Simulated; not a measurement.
The geometry has D4h symmetry (within 0.05 Å) and had no frequency check at the DFT level, so a distortion to lower symmetry isn't ruled out.

B3LYP has the VWN-RPA correlation part, as in Gaussian. 

Species: Zn phthalocyanine (charge 0, multiplicity 1).

Computed with B3LYP-D3(BJ)/def2-SVP // PBE-D3(BJ)/def2-SVP.

Input:
```yaml
crystal:
  periodic: [false, false, false]
  atoms:
    - { symbol: Zn, position_ang: [0.000083, -0.000115, -0.001607] }
    - { symbol: N, position_ang: [2.007085, -0.000392, -0.000743] }
    - { symbol: N, position_ang: [2.400757, 2.39979, 0.000052] }
    - { symbol: C, position_ang: [2.800119, 1.127315, 0.000141] }
    - { symbol: C, position_ang: [2.799632, -1.128438, -0.000146] }
    - { symbol: C, position_ang: [4.205912, 0.709433, 0.001367] }
    - { symbol: C, position_ang: [4.205607, -0.711158, 0.001289] }
    - { symbol: C, position_ang: [5.406486, 1.432895, 0.002812] }
    - { symbol: C, position_ang: [5.405859, -1.43515, 0.002624] }
    - { symbol: C, position_ang: [6.606804, 0.705743, 0.004095] }
    - { symbol: C, position_ang: [6.606496, -0.708527, 0.004039] }
    - { symbol: H, position_ang: [5.392926, 2.532427, 0.003002] }
    - { symbol: H, position_ang: [5.391802, -2.534676, 0.002441] }
    - { symbol: H, position_ang: [7.567529, 1.242539, 0.005353] }
    - { symbol: H, position_ang: [7.56699, -1.245738, 0.005029] }
    - { symbol: N, position_ang: [0.000395, 2.007085, -0.000605] }
    - { symbol: N, position_ang: [-2.399793, 2.400801, -0.000658] }
    - { symbol: C, position_ang: [-1.1273, 2.800114, -0.000601] }
    - { symbol: C, position_ang: [1.128429, 2.799633, -0.00039] }
    - { symbol: C, position_ang: [-0.709426, 4.205929, -0.000495] }
    - { symbol: C, position_ang: [0.711159, 4.205623, -0.000363] }
    - { symbol: C, position_ang: [-1.432889, 5.406496, -0.000522] }
    - { symbol: C, position_ang: [1.435158, 5.405867, -0.000321] }
    - { symbol: C, position_ang: [-0.705731, 6.606818, -0.0004] }
    - { symbol: C, position_ang: [0.708536, 6.606511, -0.000246] }
    - { symbol: H, position_ang: [-2.53242, 5.392957, -0.000437] }
    - { symbol: H, position_ang: [2.534684, 5.391807, -0.00036] }
    - { symbol: H, position_ang: [-1.242525, 7.567546, -0.000501] }
    - { symbol: H, position_ang: [1.245749, 7.567004, -0.00046] }
    - { symbol: N, position_ang: [-2.007091, 0.000457, -0.001867] }
    - { symbol: N, position_ang: [-2.400792, -2.399747, -0.002558] }
    - { symbol: C, position_ang: [-2.800107, -1.127253, -0.002282] }
    - { symbol: C, position_ang: [-2.799654, 1.128477, -0.001128] }
    - { symbol: C, position_ang: [-4.20592, -0.709397, -0.001881] }
    - { symbol: C, position_ang: [-4.205638, 0.711189, -0.001018] }
    - { symbol: C, position_ang: [-5.406461, -1.432906, -0.001987] }
    - { symbol: C, position_ang: [-5.405912, 1.435141, -0.000116] }
    - { symbol: C, position_ang: [-6.606805, -0.705793, -0.001134] }
    - { symbol: C, position_ang: [-6.60653, 0.708476, -0.000185] }
    - { symbol: H, position_ang: [-5.392844, -2.532437, -0.002657] }
    - { symbol: H, position_ang: [-5.391924, 2.534667, 0.0006] }
    - { symbol: H, position_ang: [-7.567522, -1.242604, -0.001165] }
    - { symbol: H, position_ang: [-7.567038, 1.245662, 0.000509] }
    - { symbol: N, position_ang: [-0.000439, -2.007073, -0.002065] }
    - { symbol: N, position_ang: [2.399762, -2.400759, -0.000409] }
    - { symbol: C, position_ang: [1.127279, -2.8001, -0.001174] }
    - { symbol: C, position_ang: [-1.128479, -2.799632, -0.00223] }
    - { symbol: C, position_ang: [0.709403, -4.205895, -0.000827] }
    - { symbol: C, position_ang: [-0.711189, -4.205601, -0.001535] }
    - { symbol: C, position_ang: [1.432882, -5.406457, 0.000343] }
    - { symbol: C, position_ang: [-1.435164, -5.405865, -0.001105] }
    - { symbol: C, position_ang: [0.705746, -6.606786, 0.000756] }
    - { symbol: C, position_ang: [-0.708524, -6.606493, 0.000039] }
    - { symbol: H, position_ang: [2.532413, -5.392878, 0.000974] }
    - { symbol: H, position_ang: [-2.534689, -5.39184, -0.001626] }
    - { symbol: H, position_ang: [1.242554, -7.567505, 0.001716] }
    - { symbol: H, position_ang: [-1.245728, -7.566991, 0.00042] }
basis:
  gaussian: { orbitals: def2-svp }
hamiltonian:
  xc: b3lyp
  dispersion: d3bj
output:
  orbitals: { seedname: orb }
  forces: true
scf:
  lower_state_search: light
magnetization:
  spin_polarized: false
```

Output:

```
Functional definition: B3LYP
6948 factors; integrals over basis functions are off by at most 1.6e-3 eV
mean field evaluation 1: about -93712.2346 eV, gradient 1.2e2 eV
mean field evaluation 2: about -93702.2702 eV, gradient 1.4e2 eV
mean field evaluation 4: about -93747.3078 eV, gradient 1.2e1 eV
mean field evaluation 8: about -93749.1792 eV, gradient 2.0e0 eV
mean field evaluation 16: about -93749.1887 eV, gradient 1.8e-3 eV
mean field -93749.18866693 eV, -3445.2191380272 hartree, gradient 6.1e-5 eV, S^2 0.000000; 0 other end points of the search recorded, 0 dependent functions left out
reference -93749.18929073 eV, -3445.2191609516 hartree; 147, 147 occupied and 524, 524 virtual orbitals, 6948 factors
Total energy: -93753.66036425 eV, -3445.3834698727 hartree
Atom 0 at     0.000083    -0.000115    -0.001607 Å, force    -0.001413     0.002003     0.000044 eV/Å
Atom 1 at     2.007085    -0.000392    -0.000743 Å, force     0.410269    -0.000322     0.000357 eV/Å
Atom 2 at     2.400757     2.399790     0.000052 Å, force    -0.283122    -0.283092    -0.000100 eV/Å
Atom 3 at     2.800119     1.127315     0.000141 Å, force    -0.172195     0.067133    -0.000472 eV/Å
Atom 4 at     2.799632    -1.128438    -0.000146 Å, force    -0.171705    -0.067247     0.000592 eV/Å
Atom 5 at     4.205912     0.709433     0.001367 Å, force     0.097971    -0.128499     0.000702 eV/Å
Atom 6 at     4.205607    -0.711158     0.001289 Å, force     0.097811     0.128437    -0.000321 eV/Å
Atom 7 at     5.406486     1.432895     0.002812 Å, force     0.020232    -0.038118    -0.000031 eV/Å
Atom 8 at     5.405859    -1.435150     0.002624 Å, force     0.020258     0.038104    -0.000640 eV/Å
Atom 9 at     6.606804     0.705743     0.004095 Å, force    -0.039914     0.047874     0.000761 eV/Å
Atom 10 at     6.606496    -0.708527     0.004039 Å, force    -0.039876    -0.047812    -0.000698 eV/Å
Atom 11 at     5.392926     2.532427     0.003002 Å, force     0.011119    -0.283273    -0.000207 eV/Å
Atom 12 at     5.391802    -2.534676     0.002441 Å, force     0.011290     0.283278     0.000391 eV/Å
Atom 13 at     7.567529     1.242539     0.005353 Å, force    -0.238509    -0.134612    -0.000618 eV/Å
Atom 14 at     7.566990    -1.245738     0.005029 Å, force    -0.238483     0.134699    -0.000035 eV/Å
Atom 15 at     0.000395     2.007085    -0.000605 Å, force     0.000264     0.408771    -0.000252 eV/Å
Atom 16 at    -2.399793     2.400801    -0.000658 Å, force     0.283095    -0.283395    -0.000208 eV/Å
Atom 17 at    -1.127300     2.800114    -0.000601 Å, force    -0.067423    -0.171390    -0.000212 eV/Å
Atom 18 at     1.128429     2.799633    -0.000390 Å, force     0.067431    -0.171390     0.000579 eV/Å
Atom 19 at    -0.709426     4.205929    -0.000495 Å, force     0.128445     0.097504     0.000355 eV/Å
Atom 20 at     0.711159     4.205623    -0.000363 Å, force    -0.128389     0.097573    -0.000546 eV/Å
Atom 21 at    -1.432889     5.406496    -0.000522 Å, force     0.038181     0.020560     0.001021 eV/Å
Atom 22 at     1.435158     5.405867    -0.000321 Å, force    -0.038131     0.020396     0.000579 eV/Å
Atom 23 at    -0.705731     6.606818    -0.000400 Å, force    -0.047929    -0.039942    -0.000018 eV/Å
Atom 24 at     0.708536     6.606511    -0.000246 Å, force     0.047855    -0.039999    -0.001863 eV/Å
Atom 25 at    -2.532420     5.392957    -0.000437 Å, force     0.283238     0.011018    -0.000569 eV/Å
Atom 26 at     2.534684     5.391807    -0.000360 Å, force    -0.283279     0.011280     0.000167 eV/Å
Atom 27 at    -1.242525     7.567546    -0.000501 Å, force     0.134608    -0.238542     0.000249 eV/Å
Atom 28 at     1.245749     7.567004    -0.000460 Å, force    -0.134697    -0.238473     0.000722 eV/Å
Atom 29 at    -2.007091     0.000457    -0.001867 Å, force    -0.409008    -0.000359     0.000147 eV/Å
Atom 30 at    -2.400792    -2.399747    -0.002558 Å, force     0.283331     0.283101     0.000366 eV/Å
Atom 31 at    -2.800107    -1.127253    -0.002282 Å, force     0.171398    -0.067400     0.000304 eV/Å
Atom 32 at    -2.799654     1.128477    -0.001128 Å, force     0.171689     0.067541    -0.000230 eV/Å
Atom 33 at    -4.205920    -0.709397    -0.001881 Å, force    -0.097573     0.128380     0.000198 eV/Å
Atom 34 at    -4.205638     0.711189    -0.001018 Å, force    -0.097711    -0.128496    -0.000053 eV/Å
Atom 35 at    -5.406461    -1.432906    -0.001987 Å, force    -0.020310     0.038176     0.000258 eV/Å
Atom 36 at    -5.405912     1.435141    -0.000116 Å, force    -0.020480    -0.038083    -0.000402 eV/Å
Atom 37 at    -6.606805    -0.705793    -0.001134 Å, force     0.039940    -0.047758    -0.000052 eV/Å
Atom 38 at    -6.606530     0.708476    -0.000185 Å, force     0.039939     0.047817    -0.000048 eV/Å
Atom 39 at    -5.392844    -2.532437    -0.002657 Å, force    -0.011192     0.283272     0.000173 eV/Å
Atom 40 at    -5.391924     2.534667     0.000600 Å, force    -0.011138    -0.283258    -0.000151 eV/Å
Atom 41 at    -7.567522    -1.242604    -0.001165 Å, force     0.238527     0.134556    -0.000013 eV/Å
Atom 42 at    -7.567038     1.245662     0.000509 Å, force     0.238477    -0.134689    -0.000178 eV/Å
Atom 43 at    -0.000439    -2.007073    -0.002065 Å, force     0.000187    -0.410615     0.000540 eV/Å
Atom 44 at     2.399762    -2.400759    -0.000409 Å, force    -0.283107     0.283312    -0.000125 eV/Å
Atom 45 at     1.127279    -2.800100    -0.001174 Å, force     0.067119     0.171878    -0.000006 eV/Å
Atom 46 at    -1.128479    -2.799632    -0.002230 Å, force    -0.067150     0.172056    -0.000058 eV/Å
Atom 47 at     0.709403    -4.205895    -0.000827 Å, force    -0.128522    -0.097869     0.000117 eV/Å
Atom 48 at    -0.711189    -4.205601    -0.001535 Å, force     0.128470    -0.097912     0.000282 eV/Å
Atom 49 at     1.432882    -5.406457     0.000343 Å, force    -0.038168    -0.020324    -0.000122 eV/Å
Atom 50 at    -1.435164    -5.405865    -0.001105 Å, force     0.038157    -0.020333    -0.000165 eV/Å
Atom 51 at     0.705746    -6.606786     0.000756 Å, force     0.047879     0.039941     0.000056 eV/Å
Atom 52 at    -0.708524    -6.606493     0.000039 Å, force    -0.047828     0.039907    -0.000166 eV/Å
Atom 53 at     2.532413    -5.392878     0.000974 Å, force    -0.283256    -0.011130    -0.000199 eV/Å
Atom 54 at    -2.534689    -5.391840    -0.001626 Å, force     0.283238    -0.011212     0.000212 eV/Å
Atom 55 at     1.242554    -7.567505     0.001716 Å, force    -0.134626     0.238515    -0.000315 eV/Å
Atom 56 at    -1.245728    -7.566991     0.000420 Å, force     0.134713     0.238463    -0.000106 eV/Å
Dipole moment:     0.000058    -0.000092     0.000460 e Å
```
